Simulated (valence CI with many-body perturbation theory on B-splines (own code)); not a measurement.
**Energy levels of Pa⁵⁸⁺**

Level of theory: relativistic CI+MBPT: five valence electrons over a frozen Dirac-Fock core [Ar] 3d10, radial functions for each j: 11 s, 11 p, 10 d, 8 f, 5 g, 2 h, with the one-electron correlation potential Σ1, the two-electron term Σ2, the three-electron term Σ3, Breit, model QED; selected CI, second order for the rest, scaled by the run's own slope (own B-spline code, finite nucleus).

No measured spectrum was set against this ion. As an estimate, large intervals hold to a few tenths of a per cent, small ones and those within an open d or f shell to about a per cent. Among the levels kept, up to 2000 cm⁻¹ of a level comes from second order outside the variational space, and about a tenth of that is noise between levels of different J, which matters for small intervals.

Levels 136 to 180 of 183, with energies above the lowest level, (4s^2 4p1/2^2 4p3/2) J=3/2. "Leading %" is the weight of the configuration and term that name the level; weights of strongly mixed levels are sums over their largest components and can fall short, so below about 35 % the name and the second component can differ from the true leading terms, or belong to a minority configuration. In the jj column 3d3/2^4 stands for four electrons in 3d with j = 3/2. Lifetimes count E1, E2, E3, M1 and M2 decay at the calculated energies, and are blank where another channel may lead or the interval is too uncertain; long ones can be off by a factor of two.

| No. | Configuration | Term | J | E (eV) | Leading % | g | Lifetime | Second component | Leading jj |
| --- | --- | --- | --- | --- | --- | --- | --- | --- | --- |
| 136 | 4s.4p3.4f | 2F | 7/2 | 989.9 | 28 | 1.102 | 501 fs | 9 % 4s.4p3.4f 2G | 4s 4p1/2^2 4p3/2 4f7/2 (74 %) |
| 137 | 4s.4p3.4f | 2G | 9/2 | 991.3 | 34 | 1.120 | 448 fs | 17 % 4s.4p3.4f 2H | 4s 4p1/2^2 4p3/2 4f7/2 (88 %) |
| 138 | 4s.4p3.4d | 4G° | 11/2 | 992.2 | 97 | 1.263 | 1.42 ps |  | 4s 4p1/2 4p3/2^2 4d5/2 (97 %) |
| 139 | 4s.4p3.4d | 4F° | 9/2 | 993.5 | 59 | 1.251 | 1.07 ps | 32 % 4s.4p3.4d 2G° | 4s 4p1/2 4p3/2^2 4d5/2 (96 %) |
| 140 | 4s.4p3.4f | 2D | 5/2 | 994.9 | 22 | 1.227 | 443 fs | 10 % 4s.4p3.4f 4P | 4s 4p1/2^2 4p3/2 4f7/2 (74 %) |
| 141 | 4s.4p3.4d | 4D° | 1/2 | 995.7 | 35 | 1.067 | 624 fs | 24 % 4s.4p3.4d 2P° | 4s 4p1/2 4p3/2^2 4d5/2 (92 %) |
| 142 | 4s.4p3.4d | 4D° | 5/2 | 1002.4 | 39 | 1.340 | 658 fs | 22 % 4s.4p3.4d 4P° | 4s 4p1/2 4p3/2^2 4d5/2 (95 %) |
| 143 | 4s.4p2.4d2 | 4F | 9/2 | 1005.2 | 14 | 1.235 | 583 fs | 9 % 4s.4p2.4d2 2G | 4s 4p1/2^2 4d5/2^2 (72 %) |
| 144 | 4s.4p3.4d | 4D° | 3/2 | 1006.9 | 30 | 1.208 | 448 fs | 18 % 4s.4p3.4d 2D° | 4s 4p1/2 4p3/2^2 4d5/2 (96 %) |
| 145 | 4s.4p3.4d | 2S° | 1/2 | 1007.2 | 42 | 1.434 | 478 fs | 38 % 4s.4p3.4d 2P° | 4s 4p1/2 4p3/2^2 4d5/2 (88 %) |
| 146 | 4s.4p3.4d | 2F° | 7/2 | 1009.1 | 47 | 1.135 | 613 fs | 22 % 4s.4p3.4d 2G° | 4s 4p1/2 4p3/2^2 4d5/2 (93 %) |
| 147 | 4s.4p3.4d | 4D° | 5/2 | 1010.3 | 33 | 1.292 | 331 fs | 18 % 4s.4p3.4d 4P° | 4s 4p1/2 4p3/2^2 4d5/2 (93 %) |
| 148 | 4s.4p2.4d2 | 2D | 5/2 | 1010.4 | 13 | 1.293 | 610 fs | 8 % 4s.4p2.4d2 4D | 4s 4p1/2^2 4d5/2^2 (74 %) |
| 149 | 4s2.4p.4d.4f | 4I | 9/2 | 1012.7 | 58 | 0.812 | 16.9 ps | 31 % 4s2.4p.4d.4f 2H | 4s^2 4p1/2 4d3/2 4f5/2 (99 %) |
| 150 | 4s.4p3.4d | 2P° | 3/2 | 1015.9 | 43 | 1.405 | 357 fs | 22 % 4s.4p3.4d 4S° | 4s 4p1/2 4p3/2^2 4d5/2 (91 %) |
| 151 | 4s.4p3.4d | 2F° | 7/2 | 1016.2 | 34 | 1.221 | 272 fs | 21 % 4s.4p3.4d 4D° | 4s 4p1/2 4p3/2^2 4d5/2 (93 %) |
| 152 | 4s.4p2.4d2 | 2D | 3/2 | 1017.6 | 24 | 1.045 | 685 fs | 15 % 4s.4p2.4d2 4F | 4s 4p1/2^2 4d5/2^2 (90 %) |
| 153 | 4s.4p3.4d | 2G° | 9/2 | 1018.3 | 75 | 1.126 | 287 fs | 11 % 4s.4p3.4d 4G° | 4s 4p1/2 4p3/2^2 4d5/2 (90 %) |
| 154 | 4s.4p2.4d2 | 2F | 7/2 | 1019.3 | 16 | 1.065 | 544 fs | 8 % 4s.4p2.4d2 4G | 4s 4p1/2^2 4d5/2^2 (79 %) |
| 155 | 4s.4p3.4d | 4D° | 7/2 | 1019.8 | 37 | 1.226 | 235 fs | 19 % 4s.4p3.4d 2F° | 4s 4p1/2 4p3/2^2 4d5/2 (97 %) |
| 156 | 4s.4p3.4d | 4D° | 5/2 | 1019.9 | 38 | 1.211 | 296 fs | 25 % 4s.4p3.4d 2D° | 4s 4p1/2 4p3/2^2 4d5/2 (94 %) |
| 157 | 4s.4p3.4d | 2F° | 5/2 | 1022.3 | 41 | 1.097 | 467 fs | 20 % 4s.4p3.4d 2D° | 4s 4p1/2 4p3/2^2 4d5/2 (93 %) |
| 158 | 4s.4p2.4d2 | 4P | 1/2 | 1022.7 | 41 | 1.959 | 704 fs | 20 % 4s.4p2.4d2 2S | 4s 4p1/2^2 4d5/2^2 (95 %) |
| 159 | 4s2.4p.4d.4f | 4G | 5/2 | 1023.5 | 43 | 0.780 | 841 fs | 34 % 4s2.4p.4d.4f 2F | 4s^2 4p1/2 4d3/2 4f5/2 (96 %) |
| 160 | 4s.4p3.4d | 2P° | 3/2 | 1026.2 | 41 | 1.093 | 344 fs | 26 % 4s.4p3.4d 2D° | 4s 4p1/2 4p3/2^2 4d5/2 (94 %) |
| 161 | 4s2.4p.4d.4f | 4H | 7/2 | 1026.4 | 50 | 0.796 | 1.24 ps | 32 % 4s2.4p.4d.4f 2G | 4s^2 4p1/2 4d3/2 4f5/2 (96 %) |
| 162 | 4s.4p3.4d | 2D° | 5/2 | 1028.6 | 47 | 1.232 | 272 fs | 17 % 4s.4p3.4d 4P° | 4s 4p1/2 4p3/2^2 4d5/2 (93 %) |
| 163 | 4s.4p3.4d | 2F° | 7/2 | 1028.8 | 48 | 1.192 | 258 fs | 11 % 4s.4p3.4d 4D° | 4s 4p1/2 4p3/2^2 4d5/2 (89 %) |
| 164 | 4s2.4p.4d.4f | 2D | 3/2 | 1029.9 | 39 | 0.807 | 1.12 ps | 29 % 4s2.4p.4d.4f 4F | 4s^2 4p1/2 4d3/2 4f5/2 (96 %) |
| 165 | 4s.4p3.4d | 2D° | 3/2 | 1033.8 | 33 | 1.012 | 143 fs | 11 % 4s2.4p.4d2 4D° | 4s 4p1/2 4p3/2^2 4d5/2 (64 %) |
| 166 | 4s.4p3.4d | 2S° | 1/2 | 1034.4 | 37 | 1.034 | 190 fs | 17 % 4s2.4p.4d2 4D° | 4s 4p1/2 4p3/2^2 4d5/2 (77 %) |
| 167 | 4s.4p4 | 4P | 1/2 | 1035.7 | 38 | 1.891 | 160 fs | 34 % 4s.4p4 2S | 4s 4p3/2^4 (97 %) |
| 168 | 4s2.4p.4d2 | 2G° | 7/2 | 1036.7 | 32 | 1.045 | 97.5 fs | 25 % 4s2.4p.4d2 2F° | 4s^2 4p3/2 4d3/2^2 (91 %) |
| 169 | 4s2.4p.4d2 | 4F° | 3/2 | 1036.8 | 21 | 0.940 | 91.1 fs | 15 % 4s2.4p.4d2 4D° | 4s^2 4p3/2 4d3/2^2 (56 %) |
| 170 | 4s2.4p.4d2 | 4F° | 5/2 | 1037.1 | 30 | 0.997 | 87.1 fs | 18 % 4s2.4p.4d2 2F° | 4s^2 4p3/2 4d3/2^2 (87 %) |
| 171 | 4s2.4p.4d2 | 4D° | 1/2 | 1037.9 | 49 | 0.403 | 91.4 fs | 19 % 4s2.4p.4d2 2P° | 4s^2 4p3/2 4d3/2^2 (73 %) |
| 172 | 4s2.4p.4d.4f | 2H | 9/2 | 1041.4 | 26 | 1.017 | 2.52 ps | 23 % 4s2.4p.4d.4f 4H | 4s^2 4p1/2 4d3/2 4f7/2 (96 %) |
| 173 | 4s.4p3.4d | 2F° | 5/2 | 1042.1 | 36 | 1.050 | 178 fs | 26 % 4s.4p3.4d 2D° | 4s 4p1/2 4p3/2^2 4d5/2 (90 %) |
| 174 | 4s2.4p.4d.4f | 4G | 7/2 | 1042.3 | 23 | 1.047 | 617 fs | 17 % 4s2.4p.4d.4f 4F | 4s^2 4p1/2 4d3/2 4f7/2 (79 %) |
| 175 | 4s2.4p.4d.4f | 2P | 1/2 | 1042.4 | 40 | 0.931 | 1.40 ps | 25 % 4s2.4p.4d.4f 4D | 4s^2 4p1/2 4d3/2 4f5/2 (97 %) |
| 176 | 4s.4p3.4d | 2P° | 3/2 | 1044.0 | 33 | 1.168 | 185 fs | 26 % 4s.4p3.4d 2D° | 4s 4p1/2 4p3/2^2 4d5/2 (88 %) |
| 177 | 4s2.4p.4d.4f | 2G | 7/2 | 1045.8 | 37 | 0.873 | 169 fs | 31 % 4s2.4p.4d.4f 4H | 4s^2 4p1/2 4d3/2 4f5/2 (78 %) |
| 178 | 4s2.4p.4d.4f | 4F | 5/2 | 1045.8 | 25 | 1.136 | 992 fs | 22 % 4s2.4p.4d.4f 4D | 4s^2 4p1/2 4d3/2 4f7/2 (90 %) |
| 179 | 4s2.4p.4d.4f | 4I | 11/2 | 1047.0 | 38 | 1.003 | 3.56 ps | 24 % 4s2.4p.4d.4f 2I | 4s^2 4p1/2 4d3/2 4f7/2 (92 %) |
| 180 | 4s2.4p.4d2 | 2P° | 3/2 | 1048.4 | 33 | 1.369 | 91.8 fs | 18 % 4s2.4p.4d2 4P° | 4s^2 4p3/2 4d3/2^2 (89 %) |

Timing: the calculation behind this took 9.3 min of wall time on one thread of Arm Neoverse N1. The host was shared with other jobs.
